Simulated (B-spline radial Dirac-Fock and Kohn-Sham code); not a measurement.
# How the binding energies of Ru⁶⁺ add up

System: Ru⁶⁺, configuration 1s2 2s2 2p6 3s2 3p6 3d10 4s2 4p6 4d2, inside a Watson sphere of charge -6 and radius 2.4 Å (a model of the Madelung potential; inside it an electron's potential energy is raised by 36.0 eV); nuclear rms radius 4.4809 fm (A = 102).

Level of theory: ΔSCF Dirac-Fock with Breit, self-energy and vacuum polarisation, finite nucleus, configuration average; a radial atomic solver. Correlation and solid-state effects are left out. Energies are counted from the vacuum level.

All terms are in eV, carry their sign (relaxation lowers the binding energy) and add up to the binding energy; ⟨r⟩ is the mean radius of the orbital in the initial state.

```tsv
subshell	−ε (Koopmans)	relaxation	Gaunt	retardation	QED	binding energy	⟨r⟩ (bohr)
1s	22307.2	-55.33	-45.66	3.46	-21.11	22188.6	0.033
2s	3335.7	-26.56	-3.84	0.19	-2.49	3303.0	0.145
2p1/2	3076.3	-29.58	-6.99	0.77	0.24	3040.7	0.124
2p3/2	2944.6	-28.75	-5.00	0.88	-0.03	2911.7	0.128
3s	667.8	-8.02	-0.48	0.01	-0.47	658.8	0.400
3p1/2	565.8	-8.31	-0.96	0.10	0.05	556.6	0.393
3p3/2	542.6	-8.00	-0.62	0.12	0.00	534.1	0.403
3d3/2	363.2	-9.09	-0.21	0.00	0.05	?	0.380
3d5/2	358.7	-8.96	-0.05	0.01	0.04	349.7	0.384
4s	144.0	-1.21	-0.08	0.00	-0.08	142.6	0.990
4p1/2	108.8	-1.12	-0.14	0.02	0.01	107.5	1.053
4p3/2	104.8	-1.05	-0.08	0.02	0.00	103.7	1.075
4d	56.32	-0.64	0.01	0.00	0.01	55.69	1.271
```

Q: Which binding energy belongs in the row of 3d3/2?

A: 353.9 eV, the sum of the terms in that row (to rounding).

For the deepest level, K (1s), the Breit terms make up -0.190 % of the binding energy, QED -0.095 % and orbital relaxation -0.249 %.

Spin-orbit splittings: 2p 129.0 eV, 3p 22.54 eV, 3d 4.18 eV, 4p 3.84 eV.

Values without a named source are computed, but for edge energies of neutral atoms, which are taken from tables.
